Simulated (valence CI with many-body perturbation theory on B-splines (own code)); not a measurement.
The numbers below are computed, except where a source is named.
# Level structure of Th⁷⁺

Level of theory: valence CI with perturbative core correlation (CI+MBPT): five valence electrons over a frozen Dirac-Fock core [Xe] 4f14 5d10, radial functions for each j: 11 s, 11 p, 10 d, 8 f, 5 g, 2 h, with the one-electron correlation potential Σ1, the two-electron term Σ2, the three-electron term Σ3, Breit, model QED; selected CI, second order for the rest, scaled by the run's own slope (own B-spline code, finite nucleus).

No measured spectrum was set against this ion. As an estimate, levels hold to about 250 cm⁻¹ or 0.2 % of their energy and the worst to 1 %, as in measured heavy ions of charge 2 to 7; those with d or f electrons hold less well. Among the levels kept, up to 2300 cm⁻¹ of a level comes from second order outside the variational space, and about a tenth of that is noise between levels of different J, which matters for small intervals.

Levels 91 to 135 of 193, with energies above the lowest level, (6s^2 6p1/2^2 6p3/2) J=3/2. "Leading %" is the weight of the configuration and term that name the level; weights of strongly mixed levels are sums over their largest components and can fall short. In the jj column 3d3/2^4 stands for four electrons in 3d with j = 3/2.

| No. | Configuration | Term | J | E (cm⁻¹) | Leading % | g | Second component | Leading jj |
| --- | --- | --- | --- | --- | --- | --- | --- | --- |
| 91 | 5f2 6s2 6p | 4S° | 3/2 | 331800 | 38 | 1.639 | 21 % 5f2 6s2 6p 2P° | 5f5/2 5f7/2 6s^2 6p1/2 (75 %) |
| 92 | 5f 6s 6p3 | 4F | 5/2 | 332010 | 27 | 0.964 | 15 % 5f 6s 6p3 4G | 5f7/2 6s 6p1/2^2 6p3/2 (56 %) |
| 93 | 5f 6s 6p3 | 4F | 9/2 | 339320 | 41 | 1.196 | 25 % 5f 6s 6p3 2G | 5f7/2 6s 6p1/2^2 6p3/2 (48 %) |
| 94 | 5f 6s 6p3 | 4F | 3/2 | 344910 | 47 | 0.694 | 11 % 5f 6s 6p3 2D | 5f7/2 6s 6p1/2^2 6p3/2 (65 %) |
| 95 | 5f 6s 6p3 | 4H | 7/2 | 345280 | 34 | 0.885 | 17 % 5f 6s 6p3 2G | 5f5/2 6s 6p1/2^2 6p3/2 (81 %) |
| 96 | 6s2 6p2 7s | 4P | 3/2 | 346730 | 86 | 1.678 | 8 % 6s2 6p2 7s 2P | 6s^2 6p1/2 6p3/2 7s (95 %) |
| 97 | 5f 6s 6p3 | 2D | 5/2 | 348040 | 28 | 0.999 | 20 % 5f 6s 6p3 4F | 5f5/2 6s 6p1/2^2 6p3/2 (49 %) |
| 98 | 5f2 6s2 6p | 2P° | 1/2 | 351080 | 87 | 0.664 |  | 5f7/2^2 6s^2 6p1/2 (67 %) |
| 99 | 5f 6s 6p3 | 2G | 7/2 | 351740 | 25 | 1.077 | 12 % 5f 6s 6p3 4G | 5f7/2 6s 6p1/2^2 6p3/2 (77 %) |
| 100 | 6s2 6p2 7s | 2P | 1/2 | 352040 | 62 | 1.288 | 27 % 6s2 6p2 7s 4P | 6s^2 6p1/2 6p3/2 7s (89 %) |
| 101 | 6s2 6p2 7s | 2D | 5/2 | 353440 | 54 | 1.346 | 37 % 6s2 6p2 7s 4P | 6s^2 6p1/2 6p3/2 7s (90 %) |
| 102 | 5f 6s 6p3 | 2D | 3/2 | 353700 | 34 | 0.797 | 28 % 5f 6s 6p3 4F | 5f5/2 6s 6p1/2^2 6p3/2 (63 %) |
| 103 | 5f 6s 6p3 | 2G | 9/2 | 354010 | 25 | 1.104 | 16 % 5f 6s 6p3 2H | 5f7/2 6s 6p1/2^2 6p3/2 (80 %) |
| 104 | 6s2 6p2 7s | 2D | 3/2 | 357580 | 54 | 1.021 | 35 % 6s2 6p2 7s 2P | 6s^2 6p1/2 6p3/2 7s (90 %) |
| 105 | 5f 6s 6p3 | 2D | 5/2 | 358940 | 21 | 1.240 | 17 % 5f 6s 6p3 4P | 5f7/2 6s 6p1/2^2 6p3/2 (78 %) |
| 106 | 6s2 6p2 6d | 4D | 7/2 | 360990 | 40 | 1.274 | 39 % 6s2 6p2 6d 2F | 6s^2 6p3/2^2 6d5/2 (84 %) |
| 107 | 6s2 6p2 7p | 2P° | 3/2 | 361240 | 27 | 1.339 | 24 % 6s2 6p2 7p 4D° | 6s^2 6p1/2^2 7p3/2 (94 %) |
| 108 | 6s2 6p2 6d | 2P | 1/2 | 362520 | 61 | 0.961 | 10 % 6s2 6p2 6d 4D | 6s^2 6p3/2^2 6d5/2 (63 %) |
| 109 | 6s2 6p2 6d | 4F | 9/2 | 363740 | 52 | 1.232 | 41 % 6s2 6p2 6d 2G | 6s^2 6p3/2^2 6d5/2 (91 %) |
| 110 | 6s2 6p2 6d | 2D | 5/2 | 364260 | 19 | 1.202 | 17 % 6s2 6p2 6d 4D | 6s^2 6p3/2^2 6d3/2 (69 %) |
| 111 | 6s2 6p2 6d | 2D | 3/2 | 364340 | 24 | 1.173 | 22 % 6s2 6p2 6d 4P | 6s^2 6p3/2^2 6d3/2 (74 %) |
| 112 | 6s2 6p2 6d | 4P | 1/2 | 365860 | 36 | 1.879 | 24 % 6s2 6p2 6d 2S | 6s^2 6p3/2^2 6d3/2 (58 %) |
| 113 | 6s2 6p2 6d | 2F | 7/2 | 368660 | 57 | 1.074 | 24 % 6s2 6p2 6d 2G | 6s^2 6p3/2^2 6d3/2 (78 %) |
| 114 | 5f 6s2 6p 6d | 4I | 9/2 | 375770 | 46 | 0.847 | 35 % 5f 6s2 6p 6d 2H | 5f5/2 6s^2 6p1/2 6d3/2 (91 %) |
| 115 | 5f2 6s2 6p | 2G° | 7/2 | 377960 | 38 | 0.884 | 28 % 5f2 6s2 6p 4H° | 5f5/2^2 6s^2 6p3/2 (92 %) |
| 116 | 5f2 6s2 6p | 4H° | 9/2 | 378270 | 40 | 0.931 | 24 % 5f2 6s2 6p 2H° | 5f5/2^2 6s^2 6p3/2 (76 %) |
| 117 | 5f 6s 6p3 | 6F | 5/2 | 378660 | 21 | 0.994 | 16 % 5f 6s 6p3 4F | 5f5/2 6s 6p1/2 6p3/2^2 (63 %) |
| 118 | 5f 6s 6p3 | 6F | 7/2 | 379440 | 28 | 1.159 | 26 % 5f 6s 6p3 4G | 5f5/2 6s 6p1/2 6p3/2^2 (58 %) |
| 119 | 5f2 6s2 6p | 4H° | 11/2 | 379550 | 46 | 1.070 | 33 % 5f2 6s2 6p 4I° | 5f5/2 5f7/2 6s^2 6p3/2 (73 %) |
| 120 | 5f 6s 6p3 | 4F | 3/2 | 380280 | 17 | 0.934 | 15 % 6s2 6p2 6d 2D | 5f5/2 6s 6p1/2 6p3/2^2 (39 %) |
| 121 | 5f2 6s2 6p | 4I° | 13/2 | 381430 | 55 | 1.156 | 40 % 5f2 6s2 6p 4H° | 5f5/2 5f7/2 6s^2 6p3/2 (72 %) |
| 122 | 6s2 6p2 6d | 2D | 3/2 | 381480 | 23 | 0.939 | 12 % 5f 6s 6p3 6F | 5f5/2 6s 6p1/2 6p3/2^2 (36 %) |
| 123 | 5f2 6s2 6p | 2H° | 9/2 | 381820 | 33 | 1.044 | 23 % 5f2 6s2 6p 4G° | 5f5/2 5f7/2 6s^2 6p3/2 (88 %) |
| 124 | 5f2 6s2 6p | 4G° | 11/2 | 382090 | 53 | 1.183 | 36 % 5f2 6s2 6p 2H° | 5f5/2 5f7/2 6s^2 6p3/2 (59 %) |
| 125 | 5f 6s2 6p 6d | 4H | 7/2 | 382150 | 53 | 0.788 | 19 % 5f 6s2 6p 6d 2G | 5f5/2 6s^2 6p1/2 6d3/2 (86 %) |
| 126 | 5f 6s 6p3 | 6F | 9/2 | 382320 | 35 | 1.237 | 20 % 5f 6s 6p3 4G | 5f7/2 6s 6p1/2 6p3/2^2 (45 %) |
| 127 | 5f 6s2 6p 6d | 4G | 5/2 | 383110 | 28 | 0.879 | 23 % 5f 6s2 6p 6d 2F | 5f5/2 6s^2 6p1/2 6d3/2 (72 %) |
| 128 | 5f2 6s2 6p | 4F° | 3/2 | 383130 | 43 | 0.714 | 30 % 5f2 6s2 6p 2D° | 5f5/2^2 6s^2 6p3/2 (73 %) |
| 129 | 5f2 6s2 6p | 4I° | 15/2 | 383860 | 97 | 1.199 |  | 5f7/2^2 6s^2 6p3/2 (78 %) |
| 130 | 5f 6s 6p3 | 6F | 1/2 | 383990 | 28 | 0.077 | 25 % 5f 6s 6p3 4D | 5f5/2 6s 6p1/2 6p3/2^2 (69 %) |
| 131 | 5f2 6s2 6p | 4F° | 5/2 | 384800 | 41 | 0.997 | 22 % 5f2 6s2 6p 4G° | 5f5/2^2 6s^2 6p3/2 (49 %) |
| 132 | 6s2 6p2 6d | 2D | 5/2 | 385060 | 66 | 1.180 | 9 % 6s2 6p2 6d 4D | 6s^2 6p3/2^2 6d5/2 (80 %) |
| 133 | 5f 6s 6p3 | 4H | 11/2 | 385200 | 34 | 1.245 | 30 % 5f 6s 6p3 6F | 5f7/2 6s 6p1/2 6p3/2^2 (70 %) |
| 134 | 5f2 6s2 6p | 4D° | 1/2 | 386280 | 91 | 0.039 | 5 % 5f2 6s2 6p 2P° | 5f5/2^2 6s^2 6p3/2 (72 %) |
| 135 | 5f 6s 6p3 | 4F | 9/2 | 386390 | 10 | 1.075 | 10 % 5f 6s2 6p 6d 4H | 5f7/2 6s^2 6p1/2 6d3/2 (56 %) |

Where two levels of one J and parity lie close, their mixing, g and order are uncertain.

Timing: the run behind this took 16 min on one thread of Intel Xeon at 2.3 GHz. The host was shared with other jobs, which can slow a run.
